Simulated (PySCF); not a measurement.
Compound: C₆H₅NOS.
Geometry (GFN2-xTB, Å), atoms numbered from 1 in this order:
```
atom  x, y, z in Å
O1     3.3585   -1.4874    0.4367
S2     3.4119   -0.0457    0.2347
N3     2.1076    0.7144    0.0406
C4     0.7808    0.3839   -0.0027
C5    -0.1373    1.4250   -0.1904
C6    -1.4892    1.1571   -0.2435
C7    -1.9477   -0.1458   -0.1121
C8    -1.0455   -1.1823    0.0728
C9     0.3105   -0.9290    0.1284
H10    0.2393    2.4312   -0.2908
H11   -2.1923    1.9643   -0.3876
H12   -3.0067   -0.3538   -0.1543
H13   -1.4029   -2.1967    0.1737
H14    1.0122   -1.7357    0.2722
```

Computed, not measured: PBE0/pcSseg-1 in PySCF (dipole) on a GFN2-xTB geometry, gas phase.

Masses are those of the commonest isotopes; rigid-rotor values at the optimised geometry. The values belong to one conformer with, in the numbering `[O:1]=[S:2]=[N:3][c:4]1[cH:5][cH:6][cH:7][cH:8][cH:9]1`, S2–N3–C4–C5 179°.

Give the principal moments of inertia and the rotational constants in MHz.

Ia = 122.72, Ib = 588.40, Ic = 711.10 u·Å²; 505379 MHz·u·Å²/I gives A = 4118, B = 858.9, C = 710.7 MHz.

Classify the top.

A near-prolate asymmetric top: κ = (2 × 858.9 − 4118 − 710.7)/(4118 − 710.7) = -0.91.

Is it planar, by Δ = Ic − Ia − Ib?

Planar: Δ = Ic − Ia − Ib = -0.02 u·Å². For a rigid frame Δ = −2 Σ m c², so it vanishes when all atoms lie in the ab plane; here none is more than 0.02 Å from it.

Which lines would a microwave search look for?

The dipole components are |μa| = 2.19 D, |μb| = 0.73 D, |μc| = 0.00 D; the mirror of this Cs structure is the ab plane, so μc vanishes by symmetry (the 0.02 D computed is a residue) and there are no c-type lines. Intensities carry the squares of the components, which stand as 1.00 : 0.11 (a : b). Some lines, for components of 0.1 D or more:

```json
{"type": "a", "branch": "Q", "J(Ka,Kc)": "3(1,2) ← 3(1,3)", "MHz": "889", "lower level (cm⁻¹)": "0.410"}
{"type": "a", "branch": "Q", "J(Ka,Kc)": "4(1,3) ← 4(1,4)", "MHz": "1481", "lower level (cm⁻¹)": "0.610"}
{"type": "a", "branch": "R", "J(Ka,Kc)": "2(1,1) ← 1(1,0)", "MHz": "3287", "lower level (cm⁻¹)": "0.166"}
{"type": "b", "branch": "R", "J(Ka,Kc)": "4(0,4) ← 3(1,3)", "MHz": "3319", "lower level (cm⁻¹)": "0.410"}
{"type": "b", "branch": "Q", "J(Ka,Kc)": "1(1,0) ← 1(0,1)", "MHz": "3407", "lower level (cm⁻¹)": "0.052"}
{"type": "b", "branch": "Q", "J(Ka,Kc)": "2(1,1) ← 2(0,2)", "MHz": "3561", "lower level (cm⁻¹)": "0.157"}
{"type": "b", "branch": "Q", "J(Ka,Kc)": "4(1,3) ← 4(0,4)", "MHz": "4135", "lower level (cm⁻¹)": "0.521"}
{"type": "a", "branch": "R", "J(Ka,Kc)": "3(1,3) ← 2(1,2)", "MHz": "4483", "lower level (cm⁻¹)": "0.261"}
{"type": "a", "branch": "R", "J(Ka,Kc)": "3(2,2) ← 2(2,1)", "MHz": "4709", "lower level (cm⁻¹)": "0.602"}
{"type": "a", "branch": "R", "J(Ka,Kc)": "3(1,2) ← 2(1,1)", "MHz": "4928", "lower level (cm⁻¹)": "0.276"}
{"type": "a", "branch": "R", "J(Ka,Kc)": "4(1,4) ← 3(1,3)", "MHz": "5972", "lower level (cm⁻¹)": "0.410"}
{"type": "a", "branch": "R", "J(Ka,Kc)": "4(2,3) ← 3(2,2)", "MHz": "6275", "lower level (cm⁻¹)": "0.759"}
{"type": "b", "branch": "R", "J(Ka,Kc)": "3(1,3) ← 2(0,2)", "MHz": "7599", "lower level (cm⁻¹)": "0.157"}
{"type": "b", "branch": "R", "J(Ka,Kc)": "4(1,4) ← 3(0,3)", "MHz": "8883", "lower level (cm⁻¹)": "0.313"}
{"type": "b", "branch": "Q", "J(Ka,Kc)": "2(2,1) ← 2(1,2)", "MHz": "10222", "lower level (cm⁻¹)": "0.261"}
{"type": "b", "branch": "R", "J(Ka,Kc)": "3(2,2) ← 2(1,1)", "MHz": "14486", "lower level (cm⁻¹)": "0.276"}
{"type": "b", "branch": "R", "J(Ka,Kc)": "3(2,1) ← 2(1,2)", "MHz": "14956", "lower level (cm⁻¹)": "0.261"}
{"type": "b", "branch": "Q", "J(Ka,Kc)": "4(3,1) ← 4(2,2)", "MHz": "16610", "lower level (cm⁻¹)": "0.971"}
{"type": "b", "branch": "Q", "J(Ka,Kc)": "3(3,0) ← 3(2,1)", "MHz": "16645", "lower level (cm⁻¹)": "0.760"}
{"type": "b", "branch": "Q", "J(Ka,Kc)": "3(3,1) ← 3(2,2)", "MHz": "16669", "lower level (cm⁻¹)": "0.759"}
{"type": "b", "branch": "Q", "J(Ka,Kc)": "4(3,2) ← 4(2,3)", "MHz": "16683", "lower level (cm⁻¹)": "0.968"}
{"type": "b", "branch": "Q", "J(Ka,Kc)": "4(4,0) ← 4(3,1)", "MHz": "23323", "lower level (cm⁻¹)": "1.525"}
{"type": "b", "branch": "R", "J(Ka,Kc)": "4(4,0) ← 3(3,1)", "MHz": "29612", "lower level (cm⁻¹)": "1.315"}
```

Estimate the classical rotational partition function at 25 K, 50 K and 500 K.

Point group Cs, symmetry number σ = 1; q = (√π/σ)·√((kT/h)³/(ABC)), k/h = 20836.6 MHz/K: 13300 at 25 K, 37600 at 50 K, 1190000 at 500 K.

No GFN2-xTB frequencies stand behind this structure, so it isn't proved a minimum. Zero-point vibration and centrifugal distortion are left out. Quadrupole hyperfine structure (14N) is left out.

The run took 25 s on an Arm Neoverse V2 with one thread, no GPU (shared host). This is the PBE0/pcSseg-1 job that gave the dipole, with the shieldings it also computed.
